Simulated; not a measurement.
Consider the ligand exchange at the Si–C bond: `CB(S)C[SiH3]` + `BNC` → `BN(C)[SiH3]` + `CB(C)S`.

Calculated with an electronic-structure code (gas phase, PBE0-D4/def2-TZVP geometries, no zero-point term in ΔE). CCSD(T)/CBS is the MP2 limit (def2-TZVPP, def2-QZVPP) plus CCSD(T) − MP2 in def2-TZVPP, frozen cores. One conformer a species, not always the lowest.

| species | MP2/def2-QZVPP energy (Eh) |
| --- | --- |
| `CB(S)C[SiH3]` | -793.07624 |
| `BNC` | -121.10536 |
| `BN(C)[SiH3]` | -411.36871 |
| `CB(C)S` | -502.82344 |

(1) Work out ΔE.

Largest T1 diagnostic among the species: 0.012.

Results:

(1) ΔE = (-411.36871) + (-502.82344) − (-793.07624) − (-121.10536) = -0.01055 Eh = -27.7 kJ/mol. CCSD(T)/CBS gives -26.5 kJ/mol.

In def2-TZVPP, CCSD(T) changes the Hartree–Fock value by +9.0 kJ/mol (the triples alone add +1.2 kJ/mol) and MP2 changes it by +8.0 kJ/mol.

Wall-clock times of runs on species here: CCSD(T)/def2-TZVPP single point (4 runs), 10 s to 15 min each. They ran on 2 to 4 threads of Arm Neoverse V1 or Arm Neoverse V2 (where recorded). Some shared hosts; development build.
